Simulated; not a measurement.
Values are calculated unless marked as measured or tabulated.
Re+, 74 electrons, occupied as [Xe] 4f14 5d4 6s1 6d1 (not the ground configuration).

Code: a radial shooting solver on a logarithmic mesh with Libxc functionals. Model: non-relativistic Kohn-Sham, exchange-only B88, spin-unpolarised, spherical densities, point nucleus; relativity is left out, which matters for an element this heavy.

Energy parts (hartree):
part                   energy
total             -15784.1199
kinetic            15784.1199
electron-nucleus  -37554.6909
Hartree             6296.2491
exchange            -309.7981

Orbitals (lengths in bohr, moments of r in powers of bohr; r(90%) holds 90 % of the orbital's charge):
[
 {"orbital": "1s", "occ.": "2", "eigenvalue (hartree)": "-2410.182", "<r^4>": "7.486e-07", "<r>": "0.02020", "<1/r>": "74.45", "r(90%)": "0.0359"},
 {"orbital": "2s", "occ.": "2", "eigenvalue (hartree)": "-397.8578", "<r^4>": "0.0001218", "<r>": "0.08527", "<1/r>": "17.47", "r(90%)": "0.131"},
 {"orbital": "2p", "occ.": "6", "eigenvalue (hartree)": "-381.6405", "<r^4>": "0.00007657", "<r>": "0.07211", "<1/r>": "17.51", "r(90%)": "0.116"},
 {"orbital": "3s", "occ.": "2", "eigenvalue (hartree)": "-91.70460", "<r^4>": "0.004229", "<r>": "0.2163", "<1/r>": "6.729", "r(90%)": "0.315"},
 {"orbital": "3p", "occ.": "6", "eigenvalue (hartree)": "-84.15825", "<r^4>": "0.003767", "<r>": "0.2064", "<1/r>": "6.681", "r(90%)": "0.307"},
 {"orbital": "3d", "occ.": "10", "eigenvalue (hartree)": "-70.08126", "<r^4>": "0.002551", "<r>": "0.1809", "<1/r>": "6.606", "r(90%)": "0.280"},
 {"orbital": "4s", "occ.": "2", "eigenvalue (hartree)": "-18.98159", "<r^4>": "0.09848", "<r>": "0.4812", "<1/r>": "2.909", "r(90%)": "0.689"},
 {"orbital": "4p", "occ.": "6", "eigenvalue (hartree)": "-15.80796", "<r^4>": "0.1083", "<r>": "0.4877", "<1/r>": "2.818", "r(90%)": "0.707"},
 {"orbital": "4d", "occ.": "10", "eigenvalue (hartree)": "-10.01272", "<r^4>": "0.1365", "<r>": "0.5024", "<1/r>": "2.623", "r(90%)": "0.751"},
 {"orbital": "4f", "occ.": "14", "eigenvalue (hartree)": "-2.40671", "<r^4>": "0.3376", "<r>": "0.5634", "<1/r>": "2.212", "r(90%)": "0.920"},
 {"orbital": "5s", "occ.": "2", "eigenvalue (hartree)": "-3.04877", "<r^4>": "3.034", "<r>": "1.133", "<1/r>": "1.164", "r(90%)": "1.62"},
 {"orbital": "5p", "occ.": "6", "eigenvalue (hartree)": "-2.10623", "<r^4>": "4.657", "<r>": "1.244", "<1/r>": "1.050", "r(90%)": "1.81"},
 {"orbital": "5d", "occ.": "4", "eigenvalue (hartree)": "-0.69622", "<r^4>": "20.81", "<r>": "1.712", "<1/r>": "0.7570", "r(90%)": "2.63"},
 {"orbital": "6s", "occ.": "1", "eigenvalue (hartree)": "-0.51050", "<r^4>": "145.8", "<r>": "2.964", "<1/r>": "0.4258", "r(90%)": "4.29"},
 {"orbital": "6d", "occ.": "1", "eigenvalue (hartree)": "-0.13321", "<r^4>": "2829", "<r>": "6.139", "<1/r>": "0.2041", "r(90%)": "9.06"}
]

The highest occupied level is 6d at -3.625 eV. The density falls to 0.001 e/bohr^3 at r = 4.73 bohr. The electron density at the nucleus is 3.022e+05 e/bohr^3. Summed over all electrons, <r^2> = 91.10 bohr^2, which gives a Langevin (diamagnetic) susceptibility term of -72.2 x 10^-6 cm^3/mol. Virial ratio -V/T = 2.00000.

Run on one thread of a shared host, so times are rough (Arm Neoverse N1): 0.19 s of CPU time, 0.19 s wall, 16 iterations on 2648 mesh points.
